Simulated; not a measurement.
Reaction (atomization): `CO[SiH](F)N=C=O` → 2 C• + F• + 4 H• + N• + 2 O• + Si•

Gas-phase electronic energies from the program, PBE0-D4/def2-TZVP geometries. CCSD(T)/CBS adds triple-zeta CCSD(T) − MP2 to the extrapolated MP2 energy (def2 sets, frozen cores). This one scheme is used for every species, atoms too. DFT in def2-TZVPP. B3LYP here is the variant with VWN-RPA as its local correlation; programs differ in this. No spin–orbit coupling; open shells (•) take unrestricted orbitals. Spin–orbit coupling would lower the free atoms: a little for C, F, O, Si. Each species was taken in one conformer, which may not be the lowest.

```tsv
level	ΔE (kcal/mol)
B3LYP	1146.7
MP2/def2-SVP	1113.7
CCSD/def2-SVP	1061.1
CCSD/def2-TZVPP	1095.9
```

Question: What does CCSD(T)/CBS give? (Estimate.)

Answer: the program gave: +1154.7 kcal/mol. The listed levels differ from it by -8.0, -41.0, -93.6, -58.8 kcal/mol.

Largest T1 diagnostic among the species: 0.014.

From r2SCAN to r2SCAN0 (25 % exact exchange), in def2-TZVPP and without D4, ΔE moves by −31.9 kcal/mol: exact exchange takes away binding that semilocal exchange gives to molecules. In def2-TZVPP, CCSD(T) changes the Hartree–Fock value by +313.0 kcal/mol (the triples alone add +23.2 kcal/mol) and MP2 changes it by +355.3 kcal/mol; breaking electron pairs costs correlation energy, which Hartree–Fock lacks.

For atomizations the MP2-based limit and the directly extrapolated one differ by several kJ/mol either way, and by 10 to 25 for some Ge, Se and Sn compounds, so smaller differences from it don't rank the levels.

Wall-clock times of runs on species here (11 atoms): CCSD(T)/def2-SVP single point, 11 s; CCSD(T)/def2-TZVPP single point, 12 s; PBE0-D4/def2-TZVPP single point, 27 s; PBE0-D4/def2-TZVP vibrational analysis, 68 s; PBE0-D4/def2-TZVP relaxation, 76 s. They ran on one NVIDIA H100 GPU, with 2 threads of AMD EPYC 7R13. The hosts and some GPUs were shared, and the program was a development build.
